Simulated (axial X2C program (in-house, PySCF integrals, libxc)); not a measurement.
Potential curves of McCl, with spin–orbit coupling

All values were computed with an in-house all-electron X2C program for linear molecules (integrals from PySCF). Two-component (2c) means X2C with spin–orbit coupling and atomic mean-field two-electron Coulomb and Gaunt terms. Basis: Mc dyall-cv3z [14s16p11d8f1g], Cl dyall-av3z [9s8p3d2f] (cores contracted in-house); Gaussian nuclei, density fitting, unrestricted open shells. Masses: Mc 290 u (mass number), Cl 34.969 u.

State: Ω = 0 (closed shell). Energies in cm⁻¹ from the fragments at the same level (Mc + Cl). Fits are polynomials in 1 − R0/R over 0.85 to 1.23 times the lowest point R0.

```json
{"R (Å)": "2.3291", "PBE0": "-20668", "TPSSh": "-21099"}
{"R (Å)": "2.4012", "PBE0": "-23692", "TPSSh": "-24214"}
{"R (Å)": "2.5116", "PBE0": "-26649", "TPSSh": "-27290"}
{"R (Å)": "2.5944", "PBE0": "-27878", "TPSSh": "-28592"}
{"R (Å)": "2.6772", "PBE0": "-28487", "TPSSh": "-29263"}
{"R (Å)": "2.7600", "PBE0": "-28635", "TPSSh": "-29462"}
{"R (Å)": "2.8566", "PBE0": "-28384", "TPSSh": "-29261"}
{"R (Å)": "2.9532", "PBE0": "-27812", "TPSSh": "-28729"}
{"R (Å)": "3.0774", "PBE0": "-26772", "TPSSh": "-27735"}
{"R (Å)": "3.2292", "PBE0": "-25242", "TPSSh": "-26251"}
{"R (Å)": "3.4500", "PBE0": "-22838", "TPSSh": "-23910"}
```

The state is one determinant whose occupation by symmetry is held fixed; it was picked as the lowest of a PBE0 search that is not exhaustive. The closed shell is kept restricted, so the energy runs too high when the bond is stretched far. De is counted from the lowest determinant-based energies of the atoms at the same level, without counterpoise correction. The 2c atoms are single determinants rather than J levels; their spin–orbit lowering is only partly caught, and De is too large by that part. This holds for PBE0, TPSSh. Without a current term, density functionals place determinants with orbital angular momentum somewhat too high. The 2c closed shell (π1/2)² is the Ω = 0⁺ component of the spin-free π² triplet, mixed with the ¹Σ⁺ state; no single spin-free determinant represents it.

**Question.** What are Re, ωe and De at the PBE0 level?

**Answer.** At PBE0, 2c: Re = 2.750 Å, ωe ≈ 235 cm⁻¹, De = 3.55 eV to Mc + Cl; Be follows as 0.0714 cm⁻¹.

**Question.** Fit the TPSSh curve near its minimum: give the equilibrium distance, the harmonic wavenumber and the well depth.

**Answer.** At TPSSh, 2c: Re = 2.762 Å, ωe ≈ 233 cm⁻¹, De = 3.65 eV to Mc + Cl; Be follows as 0.0708 cm⁻¹.

Of two timed runs behind this (inputs of 2 atoms), the shorter took 8.7 s of wall time and the longer 13 s, on one thread of Intel Xeon at 2.3 GHz. The hosts were shared with other jobs, which can slow a run.
